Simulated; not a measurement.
Th+, configuration [Rn] 6d1 7s2 (the NIST ground configuration).

Method: Dirac Kohn-Sham, PBE, spin-unpolarised, spherical densities, finite nucleus; open shells fill j = l - 1/2 first; Fermi nuclear charge, rms radius 5.7848 fm; computed with a radial shooting solver on a logarithmic mesh with Libxc functionals.

Energy parts (eV):
total: -721697.75
kinetic: 872721.31
electron-nucleus: -1851435.96
Hartree: 269509.13
exchange-correlation: -12492.24

Orbitals (lengths in bohr, moments of r in powers of bohr; r(90%) holds 90 % of the orbital's charge):
[
 {"orbital": "1s1/2", "occ.": "2", "eigenvalue (eV)": "-109671.6", "r(90%)": "0.0261"},
 {"orbital": "2s1/2", "occ.": "2", "eigenvalue (eV)": "-20322.55", "r(90%)": "0.0924"},
 {"orbital": "2p1/2", "occ.": "2", "eigenvalue (eV)": "-19600.54", "r(90%)": "0.0801"},
 {"orbital": "2p3/2", "occ.": "4", "eigenvalue (eV)": "-16168.00", "r(90%)": "0.0933"},
 {"orbital": "3s1/2", "occ.": "2", "eigenvalue (eV)": "-5098.023", "r(90%)": "0.225"},
 {"orbital": "3p1/2", "occ.": "2", "eigenvalue (eV)": "-4765.958", "r(90%)": "0.216"},
 {"orbital": "3p3/2", "occ.": "4", "eigenvalue (eV)": "-3979.823", "r(90%)": "0.241"},
 {"orbital": "3d3/2", "occ.": "4", "eigenvalue (eV)": "-3442.948", "r(90%)": "0.216"},
 {"orbital": "3d5/2", "occ.": "6", "eigenvalue (eV)": "-3281.590", "r(90%)": "0.223"},
 {"orbital": "4s1/2", "occ.": "2", "eigenvalue (eV)": "-1286.902", "r(90%)": "0.475"},
 {"orbital": "4p1/2", "occ.": "2", "eigenvalue (eV)": "-1137.554", "r(90%)": "0.479"},
 {"orbital": "4p3/2", "occ.": "4", "eigenvalue (eV)": "-934.9601", "r(90%)": "0.529"},
 {"orbital": "4d3/2", "occ.": "4", "eigenvalue (eV)": "-694.0378", "r(90%)": "0.540"},
 {"orbital": "4d5/2", "occ.": "6", "eigenvalue (eV)": "-656.5547", "r(90%)": "0.556"},
 {"orbital": "4f5/2", "occ.": "6", "eigenvalue (eV)": "-340.5872", "r(90%)": "0.572"},
 {"orbital": "4f7/2", "occ.": "8", "eigenvalue (eV)": "-331.0316", "r(90%)": "0.580"},
 {"orbital": "5s1/2", "occ.": "2", "eigenvalue (eV)": "-288.9124", "r(90%)": "0.987"},
 {"orbital": "5p1/2", "occ.": "2", "eigenvalue (eV)": "-231.9499", "r(90%)": "1.04"},
 {"orbital": "5p3/2", "occ.": "4", "eigenvalue (eV)": "-185.5501", "r(90%)": "1.15"},
 {"orbital": "5d3/2", "occ.": "4", "eigenvalue (eV)": "-101.8611", "r(90%)": "1.33"},
 {"orbital": "5d5/2", "occ.": "6", "eigenvalue (eV)": "-95.0275", "r(90%)": "1.37"},
 {"orbital": "6s1/2", "occ.": "2", "eigenvalue (eV)": "-52.8574", "r(90%)": "2.18"},
 {"orbital": "6p1/2", "occ.": "2", "eigenvalue (eV)": "-36.3643", "r(90%)": "2.45"},
 {"orbital": "6p3/2", "occ.": "4", "eigenvalue (eV)": "-28.4283", "r(90%)": "2.77"},
 {"orbital": "7s1/2", "occ.": "2", "eigenvalue (eV)": "-10.0296", "r(90%)": "5.32"},
 {"orbital": "6d3/2", "occ.": "1", "eigenvalue (eV)": "-9.8127", "r(90%)": "4.20"},
 {"orbital": "6d5/2", "occ.": "0", "eigenvalue (eV)": "-9.1845", "r(90%)": "4.38"}
]

The highest occupied level is 6d3/2 at -9.813 eV. The density falls to 0.001 e/bohr^3 at r = 5.09 bohr. Summed over all electrons, <r^2> = 89.03 bohr^2, which gives a Langevin (diamagnetic) susceptibility term of -70.5 x 10^-6 cm^3/mol. The electron density at the nucleus is 5.217e+06 e/bohr^3. For comparison, the ionisation energy in NIST's Atomic Spectra Database is 12.1 eV (measured). In exact Kohn-Sham theory the highest level is minus the ionisation energy, but local and semilocal functionals leave it too shallow, through self-interaction and a potential that decays too fast; potentials with the right tail come closer.

Beside tabulated values, note that spin-unpolarised runs miss the spin-polarisation part of the exchange energy of open shells.

The run behind this needed 0.26 s on one thread (processor not recorded).
